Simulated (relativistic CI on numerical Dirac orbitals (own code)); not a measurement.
# Sensitivity of the levels of Md⁶²⁺ to α and to the nuclear radius

These numbers are calculated, not measured: Dirac-Coulomb-Breit CI, orbitals from a KLI potential per configuration, derivatives by finite differences, unscaled Slater integrals, QED left out (own radial code, finite nucleus).

CI space (outside the closed core [Ar] 3d10): 4s²4p⁶4d³, 4s²4p⁶4d²4f, 4s²4p⁵4d⁴, 4s²4p⁶4d4f², 4s4p⁶4d⁴, 4p⁶4d⁵, 4s²4p⁶4d4f5s, 4s²4p⁶4d²5s. Levels of other configurations are missing.

With x = (α/α₀)² − 1 an excitation energy changes as ω = ω₀ + qx; K = 2q/ω₀ is the relative enhancement. Terms are leading LS components, so labels can repeat. The field-shift factor is F = δν/δ⟨r²⟩ for the transition from the lowest level.

Lowest level 4s²4p⁶4d³ ²D3/2.

| Level | ω₀ (cm⁻¹) | q (cm⁻¹) | F (GHz/fm²) |
| --- | --- | --- | --- |
| 4s²4p⁶4d³ ⁴F5/2 | 720540 | 797600 | 105 |
| 4s²4p⁶4d³ ⁴P3/2 | 747118 | 796100 | 104 |
| 4s²4p⁶4d³ ⁴P1/2 | 775456 | 797000 | 103 |
| 4s²4p⁶4d³ ²H9/2 | 775459 | 792300 | 108 |
| 4s²4p⁶4d³ ²G7/2 | 777143 | 797800 | 106 |
| 4s²4p⁶4d³ ²D5/2 | 898108 | 807000 | 106 |
| 4s²4p⁶4d³ ⁴F7/2 | 1484199 | 1.594e+06 | 211 |
| 4s²4p⁶4d³ ⁴F9/2 | 1513380 | 1.595e+06 | 213 |
| 4s²4p⁶4d³ ⁴P3/2 | 1530858 | 1.598e+06 | 208 |
| 4s²4p⁶4d³ ²P1/2 | 1547173 | 1.598e+06 | 208 |
| 4s²4p⁶4d³ ⁴P5/2 | 1548534 | 1.594e+06 | 205 |
| 4s²4p⁶4d³ ²H11/2 | 1562814 | 1.591e+06 | 216 |
| 4s²4p⁶4d³ ²F7/2 | 1601808 | 1.594e+06 | 210 |

At this charge energies of transitions that change n are usually good to better than 1 %, and those within a shell (Δn = 0) to a few per cent.

(1) Which transition from the lowest level has the largest |K|?

Results:

(1) 4s²4p⁶4d³ ⁴F5/2 at 720540 cm⁻¹, K = 2.21.
